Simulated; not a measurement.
System: HCl₂ (charge -1, singlet). It need not be the lowest isomer of its formula. 
Structure (B3LYP-D3(BJ)/def2-TZVP minimum search):
```xyz
3

Cl     0.0000     0.0000    -1.5741
H      0.0000     0.0000     0.0000
Cl     0.0000     0.0000     1.5741
```
Charge -1, spin multiplicity 1.

Basis-set convergence of Hartree-Fock and CCSD correlation energies (hartree) with the program. Cores are frozen in the correlated levels unless marked. No spin-orbit coupling. No relativistic terms. This anion needs diffuse functions, which these sets lack.

```json
[
 {"basis": "cc-pV(D+d)Z", "functions": "51", "E(HF)": "-919.66761", "E(corr, CCSD)": "-0.32661"},
 {"basis": "cc-pV(T+d)Z", "functions": "92", "E(HF)": "-919.70014", "E(corr, CCSD)": "-0.44942"},
 {"basis": "cc-pV(Q+d)Z", "functions": "158", "E(HF)": "-919.70961", "E(corr, CCSD)": "-0.49111"},
 {"basis": "cc-pV(5+d)Z", "functions": "255", "E(HF)": "[?]", "E(corr, CCSD)": "[?]"}
]
```

Question: Complete the blanks.

Answer: 
- cc-pV(5+d)Z, E(HF): -919.71148
- cc-pV(5+d)Z, E(corr, CCSD): -0.50420
